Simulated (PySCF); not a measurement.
## Distorted geometries of [Au(HCN)2]+

[Au(HCN)2]+ (singlet). PySCF 2.14.0, RKS TPSS, Au def2-SVP with ECP60, N def2-SVP, C def2-SVP, H def2-SVP; non-relativistic Hamiltonian with scalar-relativistic core potentials where named; density fitting; no spin-orbit coupling. Relaxed geometry:

```xyz
7

Au    0.0000    0.0000    0.0000
N     0.0000    0.0000    1.9769
C     0.0000    0.0000    3.1332
H     0.0000    0.0000    4.2207
N     0.0000    0.0000   -1.9769
C     0.0000    0.0000   -3.1332
H     0.0000    0.0000   -4.2207
```

Problem. Order these distorted geometries by energy above the relaxed one, lowest first.
A.
```xyz
7

Au   -0.0121   -0.1379    0.0977
N    -0.1265    0.0532    1.8461
C     0.0614    0.1253    3.1333
H     0.2417    0.1462    4.1427
N     0.1825   -0.2398   -2.1529
C    -0.2674   -0.1564   -3.0637
H    -0.0797    0.2093   -4.0032
```
B.
```xyz
7

Au   -0.0477    0.0204   -0.0284
N    -0.0150   -0.0145    1.9913
C    -0.0021   -0.0142    3.1262
H     0.0799   -0.0356    4.2322
N    -0.0142    0.0116   -1.9783
C     0.0008   -0.0087   -3.1421
H    -0.0018    0.0409   -4.2009
```
C.
```xyz
7

Au    0.1949   -0.2104   -0.1934
N    -0.0529   -0.1513    1.8448
C    -0.1296    0.0468    3.3328
H     0.0697   -0.0686    4.1720
N     0.0721    0.0925   -1.9817
C    -0.0038    0.2143   -3.1444
H    -0.1504    0.0766   -4.0299
```

Solution. B (0.08 eV), A (4.29 eV), C (6.77 eV).

Problem. Which forces (eV/Å) act in the one that lies 6.77 eV up?

Solution. 
```
Au   -0.61   0.42   4.56
N    -0.29   1.50  14.37
C    -2.59   0.01 -30.88
H     3.40  -1.98  15.70
N     0.17   0.41  -5.17
C     1.62   0.81  12.72
H    -1.70  -1.16 -11.29
```
Forces carry noise of the integration grid, about 0.01 to 0.03 eV/Å.

No frequency check is given that shows the relaxed geometry to be a minimum. No other spin state of this charge was computed.

Run times: 4 timed runs behind this (inputs of 7 atoms) took 3.4 to 15 s of wall time each, on 2 threads of Arm Neoverse V2. The hosts were shared with other jobs, which can slow a run.
